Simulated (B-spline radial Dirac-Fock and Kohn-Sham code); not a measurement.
Magnetic form factor of the 5d shell of Mt³⁷⁺

System: Mt³⁷⁺ in the configuration [Xe] 4f14 5d4 (predicted ground configuration).

The run's input, task.json:

```json
{"items": [{
  "Z": 109,
  "q": 37,
  "cfg": [[1, 0, 2], [2, 0, 2], [2, 1, 6], [3, 0, 2], [3, 1, 6], [3, 2, 10], [4, 0, 2], [4, 1, 6], [4, 2, 10], [4, 3, 14], [5, 0, 2], [5, 1, 6], [5, 2, 4]],
  "A": 277,
  "rrms": 6.0196,
  "do": ["scatter"],
  "s": [0.0, 0.05, 0.1, 0.15, 0.2, 0.25, 0.3, 0.35, 0.4, 0.45, 0.5, 0.6, 0.7, 0.8, 0.9, 1.0, 1.1, 1.2, 1.4, 1.6, 1.8, 2.0, 2.5, 3.0, 3.5, 4.0, 5.0, 6.0],
  "pz": [0, 0.1, 0.2, 0.3, 0.4, 0.5, 0.6, 0.8, 1.0, 1.2, 1.4, 1.6, 1.8, 2.0, 2.5, 3.0, 4.0, 5.0, 7.0, 10.0, 15.0, 20.0, 30.0, 40.0, 60.0, 100.0],
  "hv_scatter": [2000, 8047.8, 10000, 30000, 50000, 200000, 500000, 1000000]
}]}
```

Command: `python xray_run.py task.json out`

Level of theory: Dirac-Fock orbitals of the configuration average with a finite nucleus; a B-spline atomic structure program. ⟨j_K⟩ is the integral of the 5d radial density with the spherical Bessel function j_K(4πsr), s = sin θ/λ.

```
s (Å⁻¹)     ⟨j0⟩    ⟨j2⟩    ⟨j4⟩
      0   1.0000  0.0000  0.0000
   0.05   0.9938  0.0025  0.0000
    0.1   0.9754  0.0098  0.0000
   0.15   0.9453  0.0217  0.0002
    0.2   0.9044  0.0376  0.0005
   0.25   0.8540  0.0568  0.0012
    0.3   0.7956  0.0785  0.0024
   0.35   0.7308  0.1018  0.0042
    0.4   0.6613  0.1258  0.0069
   0.45   0.5891  0.1495  0.0106
    0.5   0.5159  0.1719  0.0152
    0.6   0.3731  0.2100  0.0278
    0.7   0.2449  0.2349  0.0443
    0.8   0.1392  0.2441  0.0636
    0.9   0.0603  0.2375  0.0840
      1   0.0085  0.2171  0.1032
    1.1  -0.0190  0.1866  0.1192
    1.2  -0.0269  0.1504  0.1304
    1.4  -0.0062  0.0770  0.1351
    1.6   0.0295  0.0221  0.1174
```

Radial moments of the shell: ⟨r²⟩ = 0.3379, ⟨r⁴⟩ = 0.1577, ⟨r⁶⟩ = 0.09249 in powers of bohr.

Values without a named source are computed, but for edge energies of neutral atoms, which are taken from tables.
